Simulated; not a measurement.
Reactions of `[SiH3]C1O[SiH2]O1`.

Computed with an electronic-structure code on PBE0-D4/def2-TZVP structures; ΔE is electronic, products minus reactants. CCSD(T)/CBS adds triple-zeta CCSD(T) − MP2 to the extrapolated MP2 energy (def2 sets, frozen cores). This one scheme is used for every species. DFT in def2-TZVPP. Elements past krypton have def2 core potentials. For Ge, Sb, Sc, Se outer-core shells are correlated without core-valence functions, which leaves a few kJ/mol of doubt a bond. Scalar relativity is left out up to krypton. Each species was taken in one conformer, which may not be the lowest.

```tsv
reaction	r2SCAN-D4 (eV)	CCSD/CBS(def2) (eV)	MP2/CBS(def2) (eV)	B2PLYP (eV)
`[SiH3]C1O[SiH2]O1` + `NBF` → `FBN[SiH3]` + `C1O[SiH2]O1`	-0.65	-0.71	-0.71	-0.69
`[SiH3]C1O[SiH2]O1` + `C[NH][GeH3]` → `C[N]([SiH3])[GeH3]` + `C1O[SiH2]O1`	-0.78	-0.84	-0.88	-0.81
`[SiH3]C1O[SiH2]O1` + `[AlH2][SeH]` → `[AlH2][Se][SiH3]` + `C1O[SiH2]O1`	-0.91	-0.94	-1.00	-0.89
`[SiH3]C1O[SiH2]O1` + `O[SiH2][SeH]` → `O[SiH2][Se][SiH3]` + `C1O[SiH2]O1`	-0.94	-0.95	-1.02	-0.91
`[SiH3]C1O[SiH2]O1` + `[CH3][SbH][CH3]` → `[CH3][Sb]([CH3])[SiH3]` + `C1O[SiH2]O1`	-0.59	-0.60	-0.66	-0.56
`[SiH3]C1O[SiH2]O1` + `[OH][Sc]([F])[F]` → `[F][Sc]([F])[O][SiH3]` + `C1O[SiH2]O1`	-1.36	-1.44	-1.42	-1.42
`[SiH3]C1O[SiH2]O1` + H₂ → `C1O[SiH2]O1` + SiH₄	-0.44	-0.51	-0.41	-0.53
```

**Question.** Give the CCSD(T)/CBS values in the same order. (Estimate.)

**Answer.** The calculation gave: -0.68, -0.83, -0.93, -0.95, -0.61, -1.40, -0.45 eV.

Largest T1 diagnostic: 0.017, for `[OH][Sc]([F])[F]`.

Wall times of runs on species here (2 to 13 atoms): PBE0-D4/def2-TZVPP single point (16 runs), 0.05 to 20 s each; r2SCAN-D4/def2-TZVPP single point (16 runs), 0.2 to 14 s each; CCSD(T)/def2-TZVPP single point (16 runs), 0.1 s to 9.3 min each; PBE0-D4/def2-TZVP vibrational analysis (14 runs), 0.15 s to 9.5 min each. They ran on 2 to 4 threads of various AMD EPYC, Arm Neoverse and Intel Xeon processors (where recorded). Some hosts were shared with other jobs. The program was a development build.
